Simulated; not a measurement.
Input (PBE0/6-31G*):

Input:
```yaml
crystal:
  periodic: [false, false, false]
  atoms:
    - {symbol: Br, position_ang: [0.00000000, 0.00000000, 0.00000000]}
basis:
  gaussian:
    orbitals: 6-31G*
hamiltonian:
  xc: {name: PBE0}
total_charge: -1
scf: {lower_state_search: full}
```

End of the output:

```
WARN dft: RAYON_NUM_THREADS=1 ignored (pool sized by the plan → 1); use --threads N
Functional definition: PBE0
integrals: 0.00 GiB planned
236 factors; integrals over basis functions are off by at most 1.2e-3 eV
mean field: 0.07 GiB planned
mean field evaluation 1: about -70031.2186 eV, gradient 2.4e1 eV
mean field evaluation 2: about -70031.2188 eV, gradient 2.4e1 eV
mean field evaluation 4: about -70032.0264 eV, gradient 1.1e0 eV
mean field evaluation 8: about -70032.0296 eV, gradient 1.0e-4 eV
mean field -70032.02959538 eV, -2573.6296182157 hartree, gradient 4.1e-6 eV, S^2 0.000000; 0 other end points of the search recorded, 0 dependent functions left out
reference -70032.02961086 eV, -2573.6296187845 hartree; 18, 18 occupied and 17, 17 virtual orbitals, 236 factors
Total energy: -70032.02961086 eV, -2573.6296187845 hartree
```
